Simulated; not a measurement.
Reactions of `[CH3][Ga]([CH3])[NH2]`.

Isolated molecules relaxed with PBE0-D4/def2-TZVP; ΔE leaves out vibrations. CBS: MP2 limit from def2 TZ/QZ plus the TZ coupled-cluster correction, frozen cores. This one scheme is used for every species, atoms too. DFT in def2-TZVPP. No spin–orbit coupling; open shells (•) take unrestricted orbitals. Spin–orbit coupling would lower the free atoms: a little for C; clearly for Ga. Bonds to As, Ga, Ge are less sure, by a few kJ/mol each and by 10 to 20 or more in all where they break to atoms, as the def2 sets lack core-valence functions. Scalar relativity is left out up to krypton. Each species was taken in one conformer, which may not be the lowest.

```json
{"reaction": "`[CH3][Ga]([CH3])[NH2]` + H₂ → `[CH3][GaH][NH2]` + CH₄", "CCSD(T)/CBS(def2) (kcal/mol)": "-7.5"}
{"reaction": "`[CH3][Ga]([CH3])[NH2]` + H₂S → `[CH3][Ga]([NH2])[SH]` + CH₄", "CCSD(T)/CBS(def2) (kcal/mol)": "-25.9"}
{"reaction": "`[CH3][Ga]([CH3])[NH2]` → 2 C• + Ga• + 8 H• + N•", "CCSD(T)/CBS(def2) (kcal/mol)": "1004.7"}
{"reaction": "`[CH3][Ga]([CH3])[NH2]` + `C[C](=N)[GeH3]` → `C/[C]([GeH3])=[N]\\[Ga]([CH3])[CH3]` + NH₃", "CCSD(T)/CBS(def2) (kcal/mol)": "4.4"}
{"reaction": "`[CH3][Ga]([CH3])[NH2]` → `C[CH2][GaH][NH2]`", "CCSD(T)/CBS(def2) (kcal/mol)": "11.7"}
{"reaction": "`[CH3][Ga]([CH3])[NH2]` + `[SiH3]N[AsH2]` → `C[AsH]N[SiH3]` + `[CH3][GaH][NH2]`", "CCSD(T)/CBS(def2) (kcal/mol)": "2.8"}
{"reaction": "`[CH3][Ga]([CH3])[NH2]` + `CCCCCCCCCCC` → `[CH3][GaH][NH2]` + `CCCCCCCCCCCC`", "CCSD(T)/CBS(def2) (kcal/mol)": "9.6"}
{"reaction": "`[CH3][Ga]([CH3])[NH2]` + `FB(S)Cl` → `CSB(F)Cl` + `[CH3][GaH][NH2]`", "CCSD(T)/CBS(def2) (kcal/mol)": "?"}
{"reaction": "`[CH3][Ga]([CH3])[NH2]` + H–F → `[CH3][Ga]([CH3])[F]` + NH₃", "CCSD(T)/CBS(def2) (kcal/mol)": "?"}
{"reaction": "`[CH3][Ga]([CH3])[NH2]` + `O[SiH3]` → `[CH3][Ga]([CH3])[O][SiH3]` + NH₃", "CCSD(T)/CBS(def2) (kcal/mol)": "?"}
```

(1) Fill in the missing values. (Best estimate.)

Largest T1 diagnostic: 0.014, for `C/[C]([GeH3])=[N]\[Ga]([CH3])[CH3]`.

Results:

(1) The program gave: `[CH3][Ga]([CH3])[NH2]` + `FB(S)Cl` → `CSB(F)Cl` + `[CH3][GaH][NH2]`: +10.0 kcal/mol; `[CH3][Ga]([CH3])[NH2]` + H–F → `[CH3][Ga]([CH3])[F]` + NH₃: -12.6 kcal/mol; `[CH3][Ga]([CH3])[NH2]` + `O[SiH3]` → `[CH3][Ga]([CH3])[O][SiH3]` + NH₃: -10.1 kcal/mol.

Wall-clock times of runs on species here (2 to 38 atoms): PBE0-D4/def2-TZVPP single point (20 runs), 0.05 to 22 s each on 2 to 11 threads, plus one NVIDIA H100 GPU for 4 of the runs; CCSD(T)/def2-TZVPP single point (20 runs), 0.1 s to 6.1 min each on 2 to 11 threads, plus one NVIDIA H100 GPU for 5 of the runs; PBE0-D4/def2-TZVP relaxation (20 runs), 0.15 s to 2 min each on 2 to 11 threads, plus one NVIDIA H100 GPU for 5 of the runs; PBE0-D4/def2-TZVP vibrational analysis (16 runs), 0.15 s to 3.5 min each on 2 to 4 threads, plus one NVIDIA H100 GPU for 2 of the runs. They ran on various AMD EPYC, Arm Neoverse and Intel Xeon processors (where recorded). Some hosts and some GPUs were shared, so the times are rough. The program was a development build.
